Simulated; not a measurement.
Reaction (substitution at a C–Cl bond): `CB(C)CCl` + NH₃ → `CB(C)CN` + HCl

Gas-phase electronic energies from the program, PBE0-D4/def2-TZVP geometries. CBS: MP2 limit from def2 TZ/QZ plus the TZ coupled-cluster correction, frozen cores. This one scheme is used for every species. Functionals use def2-TZVPP. B3LYP here is the variant with VWN-RPA as its local correlation; programs differ in this. One conformer a species, not always the lowest.

`CB(C)CCl`:

```xyz
13

C     0.181    1.411   -0.685
B     0.019    0.030    0.030
C    -0.728   -0.130    1.395
C     0.686   -1.246   -0.623
Cl   -0.746   -1.732   -1.613
H     1.085    1.878   -0.265
H    -0.639    2.108   -0.500
H     0.351    1.332   -1.762
H     0.019    0.046    2.184
H    -1.119   -1.136    1.565
H    -1.525    0.599    1.556
H     0.910   -2.083    0.036
H     1.506   -1.078   -1.319
```

NH₃:

Z-matrix (Å, degrees):
```
N
H 1 1.013
H 1 1.013 2 107.1
H 1 1.013 2 107.1 3 -114.5
```

`CB(C)CN`:

Z-matrix (Å, degrees):
```
C
B 1 1.566
H 1 1.095 2 111.1
H 1 1.092 2 114.9 3 125.1
H 1 1.100 2 108.5 3 -115.1
C 2 1.567 1 121.0 3 -135.2
C 2 1.569 1 120.5 3 45.7
H 6 1.096 2 111.3 1 -48.6
H 6 1.098 2 108.3 1 66.3
H 6 1.093 2 115.2 1 -172.9
N 7 1.454 2 116.7 1 -6.5
H 7 1.100 2 106.4 1 -128.4
H 7 1.109 2 105.8 1 122.0
H 11 1.011 7 111.7 2 171.5
H 11 1.011 7 111.0 2 51.9
```

HCl:

Cartesian coordinates in Å:
```
Cl 0.371 0.520 0.028
H -0.371 -0.520 -0.028
```

```
             level  ΔE (kJ/mol)  difference from CCSD(T)/CBS
            PBE-D4         21.3                         -1.0
         r2SCAN-D4         21.7                         -0.6
           PBE0-D4         19.1                         -3.2
           ωB97X-V         17.7                         -4.6
           ωB97M-V         19.6                         -2.7
            B2PLYP         21.4                         -0.9
            r2SCAN         21.7                         -0.6
              PBE0         18.3                         -4.0
             B3LYP         19.6                         -2.7
     HF/def2-TZVPP         17.3                         -5.0
    MP2/def2-TZVPP         23.6                          1.3
SCS-MP2/def2-TZVPP         22.7                          0.4
   CCSD/def2-TZVPP         17.7                         -4.6
CCSD(T)/def2-TZVPP         20.1                         -2.2
      HF/CBS(def2)         16.8                         -5.5
     MP2/CBS(def2)         25.8                          3.5
       CCSD(T)/CBS         22.3                            0
```

Largest T1 diagnostic among the species: 0.010.

CCSD(T)/CBS has its own doubt, a few kJ/mol and more with outer-core shells, so smaller differences from it don't rank the levels.

Wall times of runs on species here (2 to 15 atoms): B97M-V/def2-TZVPP single point (3 runs), 0.7 to 9.5 s each; PBE-D4/def2-TZVPP single point (4 runs), 0.25 to 2.7 s each; r2SCAN-D4/def2-TZVPP single point (4 runs), 0.6 to 4.9 s each; wB97M-V/def2-TZVPP single point (4 runs), 0.8 to 12 s each; PBE0-D4/def2-TZVP vibrational analysis (3 runs), 1.5 s to 3.2 min each; CCSD(T)/def2-TZVPP single point (4 runs), 0.25 s to 13 min each. They ran on 2 to 4 threads of various AMD EPYC, Arm Neoverse and Intel Xeon processors (where recorded). Some hosts were shared with other jobs. The program was a development build.
